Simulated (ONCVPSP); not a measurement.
**protactinium (Pa): ONCV pseudisation with PBE, scalar-relativistic reference atom.**

ONCVPSP 4.0.1 input, shortened (lines: element, Z, core and valence counts, functional; n l f; lmax; l rc ep ncon nbas qcut; lloc lpopt rc5 dvloc0; l nproj debl; icmod fcfact rcfact), PBE, scalar-relativistic:

```
  Pa 91.00   13    5        4      upf
    1    0    2.00
    2    0    2.00
    2    1    6.00
    3    0    2.00
    3    1    6.00
    3    2   10.00
    4    0    2.00
    4    1    6.00
    4    2   10.00
    4    3   14.00
    5    0    2.00
    5    1    6.00
    5    2   10.00
    5    3    2.00
    6    0    2.00
    6    1    6.00
    6    2    1.50
    7    0    1.50
    3
    0    2.90    0.00    4    8    4.90
    1    2.70    0.00    3    8    4.10
    2    2.75    0.00    4    9    3.20
    3    1.80    0.00    5   10    7.80
    4    5    1.15    4.00
    0    2    2.20
    1    1    2.20
    2    1    4.00
    3    2    3.40
    0    0.00    0.00
```

Question: Does the generator finish with these settings?

Answer: Yes, a potential is produced and its reference levels are reproduced.

Question: Estimate the cutoffs (Ha) at which the residual kinetic energy of the hardest occupied pseudo-wave falls to 1 and 0.1 mHa per electron.

Answer: 31 Ha and 115 Ha.

Question: Does the potential have ghost states?

Answer: Ghosts flagged at negative energy: s at -138.3 eV, p at -56.6 eV; GHOST(+) flagged for d at 12.3 eV. A true bound ghost makes a file unfit for plane-wave use.

Question: Which valence shell sets the plane-wave cutoff?

Answer: 5f: 31 Ha for 1 mHa per electron, against 7 Ha for 7s.

Question: Tests: 5f2 6s2 6p6 6d1 7s2; 5f2 6s2 6p6 6d1 7s1; 5f2 6s2 6p6 6d1 7s0; 5f2 6s2 6p6 6d2 7s0. Which has the largest error in its energy relative to the reference configuration, and how large is it?

Answer: 5f2 6s2 6p6 6d2 7s0, with -11 meV (all-electron minus pseudo) on +7.08 eV.

The ONCVPSP run behind this took 5.6 s of wall time on one thread (processor not recorded).
